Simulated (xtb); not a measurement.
Someone meant to run xtb 6.7.1 with GFN2-xTB on H₄Cl₂Ga₂, singlet, at a GFN2-xTB geometry (such geometries of metal compounds can be far from the true shape).

The xtb input:
```
$ xtb mol.xyz --gfn 2 --chrg 0 --uhf 0 --json

# file mol.xyz
9

Ga    1.62823657   -0.00036329   -0.00619101
Ga   -1.62823657    0.00036329    0.00619101
Cl    0.00032830    1.60113949   -0.00761274
H     2.36593194    0.00596088    1.35574437
H     2.35555095   -0.00701433   -1.37369677
Cl   -0.00032830   -1.60113949    0.00761274
H    -2.35555095    0.00701433    1.37369677
H    -2.35555095    0.00701433    1.37369677
H    -2.36593194   -0.00596088   -1.35574437
```

It wrote (shortened):

```
   ID    Z sym.   atoms
    1   31 Ga     1, 2
    2   17 Cl     3, 6
    3    1 H      4, 5, 7-9

           -------------------------------------------------
          |                Calculation Setup                |
           -------------------------------------------------

########################################################################
[ERROR] Program stopped due to fatal error
-3- Some atoms in the start geometry are *very* close
-2- XTB REFUSES TO CONTINUE WITH THIS CALCULATION!
-1- Found *very* short distance of  0.000E+00 for H7-H8
########################################################################
```

**Question.** Why isn't this the intended calculation, and what should change?

**Answer.** The line of atom 7 was pasted twice. The program stops before any SCF cycle: `-1- Found *very* short distance of  0.000E+00 for H7-H8`. Mend: delete the second copy.
```diff
 # file mol.xyz
-9
+8
-H    -2.35555095    0.00701433    1.37369677
```
The mended run converges to -13.68892 Eh.
